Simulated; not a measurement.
Reaction (redistribution): `N[Si](N)([AlH2])[SiH3]` + `OC[SiH2]F` → `F[SiH2][CH2][AlH2]` + `N[Si](N)(O)[SiH3]`

Program: an electronic-structure code. Geometries: PBE0-D4/def2-TZVP. ΔE: electronic, gas phase. CBS: MP2 limit from def2 TZ/QZ plus the TZ coupled-cluster correction, frozen cores. Functionals use def2-TZVPP. One conformer a species, not always the lowest.

| level | ΔE (kcal/mol) | difference from CCSD(T)/CBS |
| --- | --- | --- |
| PBE-D4 | -55.9 | 8.0 |
| B2PLYP | -63.7 | 0.2 |
| PBE0 | -59.0 | 4.9 |
| HF/def2-TZVPP | -65.4 | -1.5 |
| MP2/def2-TZVPP | -67.6 | -3.7 |
| CCSD/def2-TZVPP | -64.0 | -0.1 |
| SCS-MP2/def2-QZVPP | -66.0 | -2.1 |
| HF/CBS(def2) | -65.8 | -1.9 |
| MP2/CBS(def2) | -67.9 | -4.0 |
| CCSD/CBS(def2) | -64.3 | -0.4 |
| CCSD(T)/CBS | -63.9 | 0 |

Largest T1 diagnostic among the species: 0.013.

From PBE to PBE0 (25 % exact exchange), in def2-TZVPP and without D4, ΔE moves by −3.1 kcal/mol.

CCSD(T)/CBS has its own doubt, a few kJ/mol and more with outer-core shells, so smaller differences from it don't rank the levels.

Wall-clock times of runs on species here: PBE0-D4/def2-TZVP vibrational analysis (2 runs), 2.2 to 2.9 min each. They ran on 2 threads of Arm Neoverse V1. Shared hosts; development build.
